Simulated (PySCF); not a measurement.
Geometry (Å), atoms numbered from 1 in this order:
```xyz
19

Ru    0.1431    0.3677   -0.3842
C    -0.9488    0.4287    1.5804
C     0.0425    1.4656    1.5970
C     1.3167    0.8558    1.4937
C     1.1253   -0.5635    1.4124
C    -0.2734   -0.8215    1.4870
H    -2.0254    0.5687    1.6607
H    -0.1534    2.5336    1.6767
H     2.2756    1.3721    1.4808
H     1.9104   -1.3143    1.3440
H    -0.7443   -1.8037    1.4800
C     1.4752    0.3181   -1.6738
O     2.3169    0.2878   -2.4543
C    -0.9048    1.4426   -1.4721
O    -1.5643    2.1198   -2.1244
Si   -0.8334   -1.4723   -1.5597
H    -2.2474   -1.7196   -1.1137
H    -0.0865   -2.7496   -1.2946
H    -0.8867   -1.3227   -3.0512
```

Geometry: PBE0-D3(BJ)/def2-SVP; GIAO shifts from PySCF 2.14, gas phase, scalar relativity only through the core potential, averaged over equivalent atoms.

At B3LYP/pcSseg-1 (def2-TZVP on Ru) (257 basis functions, 67 s wall time on 1 thread of an Arm Neoverse V2, shared host):
```
           atoms  δ (ppm)
         C12/C14    222.8
  C2/C3/C4/C5/C6     91.2
H7/H8/H9/H10/H11     4.94
     H17/H18/H19     3.87
         O13/O15    405.6
            Si16    -45.4
```

Chemical shifts δ = σref − σ; ¹³C (179.24 ppm), ¹H (31.38 ppm), ²⁹Si (337.86 ppm) against TMS; ¹⁷O (334.04 ppm) against H2O, all at this level.

Q: What do these become at PBE0/pcSseg-1 (def2-TZVP on Ru)?

A: 
| atoms | δ at PBE0/pcSseg-1 (def2-TZVP on Ru) | change |
| --- | --- | --- |
| C12/C14 | 222.3 | -0.5 |
| C2/C3/C4/C5/C6 | 90.4 | -0.8 |
| H7/H8/H9/H10/H11 | 5.01 | +0.07 |
| H17/H18/H19 | 3.92 | +0.05 |
| O13/O15 | 404.2 | -1.4 |
| Si16 | -50.3 | -4.9 |

δ = σ(ref) − σ, references computed at the same level: ¹³C (σref 184.41), ¹H (σref 31.27), ²⁹Si (σref 351.99) vs TMS; ¹⁷O (σref 334.56) vs H2O.

The largest change is at Si16 (silicon bonded to Ru, 3 H). Cost: 257 basis functions, 83 s wall time on 1 thread of an Arm Neoverse V2, shared host.

Ru is described by an effective core potential, so it has no shielding of its own here; spin–orbit effects on the atoms bonded to it, which can be large, are absent, and the values of these neighbours are rough. The averaged C atoms aren't alike in the static structure (σ from 78 to 95 ppm); the average presumes fast exchange among these sites. Unscaled 17O shifts of doubly bonded oxygen tend to come out too high, by tens of ppm or more. Experimental scales use liquid or dissolved standards, which lie at an offset from isolated H2O (liquid H2O: subtract about 36 ppm).
